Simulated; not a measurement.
Coupled-cluster run, CH₃F₂GaSe (`[F][Ga]([F])[CH2][SeH]`).

```yaml
crystal:
  periodic: [false, false, false]
  atoms:
    - {symbol: F, position_ang: [0.669548, -2.291579, 0.193700]}
    - {symbol: Ga, position_ang: [0.853563, -0.597134, 0.578287]}
    - {symbol: F, position_ang: [1.680433, -0.342207, 2.091478]}
    - {symbol: C, position_ang: [0.067966, 0.790214, -0.516575]}
    - {symbol: Se, position_ang: [-1.839511, 0.670650, -0.033057]}
    - {symbol: H, position_ang: [0.389519, 1.778338, -0.191584]}
    - {symbol: H, position_ang: [0.196508, 0.692468, -1.590907]}
    - {symbol: H, position_ang: [-2.018016, -0.700760, -0.531332]}
basis:
  gaussian: {orbitals: def2-TZVPP}
correlation: {method: ccsd_t}
output: {orbitals: {seedname: orbitals}}
```

```sh
$ dft run in.yaml --threads 4 --pin off --events-out ev --progress --plain --max-ram 10444MiB
```

Output of the program, abridged:

```
Functional definition: HF
1476 factors; integrals over basis functions are off by at most 1.1e-3 eV
mean field evaluation 1: about -124128.4351 eV, gradient 4.5e1 eV
mean field evaluation 2: about -124128.6063 eV, gradient 4.5e1 eV
mean field evaluation 4: about -124132.3082 eV, gradient 3.2e0 eV
mean field evaluation 8: about -124132.3663 eV, gradient 4.0e-1 eV
mean field evaluation 16: about -124132.3669 eV, gradient 1.6e-6 eV
mean field -124132.36687596 eV, -4561.7803427513 hartree, gradient 1.6e-6 eV, S^2 0.000000; 0 other end points of the search recorded, 0 dependent functions left out
21 core orbitals not correlated: weight in the atoms' cores, before any rotation towards them, 1.000 or more for the frozen orbitals, at most 0.000 for the correlated occupied ones
reference -124132.36687596 eV, -4561.7803427513 hartree; 25, 25 occupied and 185, 185 virtual orbitals, 1476 factors
second order -31.91116859 eV of doubles, -0.00000000 eV of singles
cycle   1  -31.13783991 eV  change    7.7e-1 eV  update   1.3e-1
cycle   2  -31.94824610 eV  change   -8.1e-1 eV  update   4.1e-2
cycle   3  -32.11383647 eV  change   -1.7e-1 eV  update   2.1e-2
cycle   4  -32.09401535 eV  change    2.0e-2 eV  update   5.2e-3
cycle   5  -32.08906356 eV  change    5.0e-3 eV  update   2.1e-3
cycle   6  -32.09057589 eV  change   -1.5e-3 eV  update   6.4e-4
cycle   7  -32.09042330 eV  change    1.5e-4 eV  update   2.3e-4
cycle   8  -32.09023865 eV  change    1.8e-4 eV  update   8.6e-5
cycle   9  -32.09025790 eV  change   -1.9e-5 eV  update   3.8e-5
perturbative correction -1.15719879 eV, -0.0425262710 hartree
Total energy: -124165.61433265 eV, -4563.0021642487 hartree
```

Hardware: 4 threads of an Arm Neoverse V2 on a shared host. Wall time 5.2 min, peak host memory 4.4 GiB.

The correlation energy is -33.247 eV, 3.5 % of it from (T); the T1 diagnostic reads 0.0125.
